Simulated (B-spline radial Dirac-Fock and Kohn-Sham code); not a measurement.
## Magnetic form factor of the 4f shell of Pa³⁸⁺

System: the Pa³⁸⁺ ion in the configuration 1s2 2s2 2p6 3s2 3p6 3d10 4s2 4p6 4d10 4f7.

The computed values come from a radial atomic solver: configuration-average Dirac-Fock orbitals. ⟨j_K⟩ is the integral of the 4f radial density with the spherical Bessel function j_K(4πsr), s = sin θ/λ.

Hund's rules give S = 7/2, L = 0, J = 7/2 for 4f7, so g = 2.000, and the dipole approximation is F = ⟨j0⟩ + C₂⟨j2⟩ with C₂ = (2 − g)/g = 0.000.

```tsv
s (Å⁻¹)	⟨j0⟩	⟨j2⟩	⟨j4⟩	⟨j6⟩	F (dipole)
0	1.0000	0.0000	0.0000	0.0000	1.0000
0.04	0.9986	0.0006	0.0000	0.0000	0.9986
0.05	0.9978	0.0009	0.0000	0.0000	0.9978
0.06	0.9969	0.0012	0.0000	0.0000	0.9969
0.08	0.9945	0.0022	0.0000	0.0000	0.9945
0.1	0.9914	0.0034	0.0000	0.0000	0.9914
0.12	0.9876	0.0049	0.0000	0.0000	0.9876
0.15	0.9807	0.0077	0.0000	0.0000	0.9807
0.18	0.9723	0.0110	0.0000	0.0000	0.9723
0.22	0.9589	0.0163	0.0001	0.0000	0.9589
0.27	0.9387	0.0242	0.0002	0.0000	0.9387
0.33	0.9098	0.0354	0.0005	0.0000	0.9098
0.41	0.8641	0.0527	0.0012	0.0000	0.8641
0.5	0.8045	0.0747	0.0025	0.0001	0.8045
0.61	0.7229	0.1035	0.0052	0.0002	0.7229
0.75	0.6109	0.1403	0.0107	0.0005	0.6109
0.92	0.4732	0.1798	0.0209	0.0015	0.4732
1.13	0.3166	0.2143	0.0382	0.0042	0.3166
1.38	0.1668	0.2298	0.0625	0.0101	0.1668
```

Radial moments of the shell: ⟨r²⟩ = 0.1176, ⟨r⁴⟩ = 0.02231, ⟨r⁶⟩ = 0.006261 in powers of bohr.
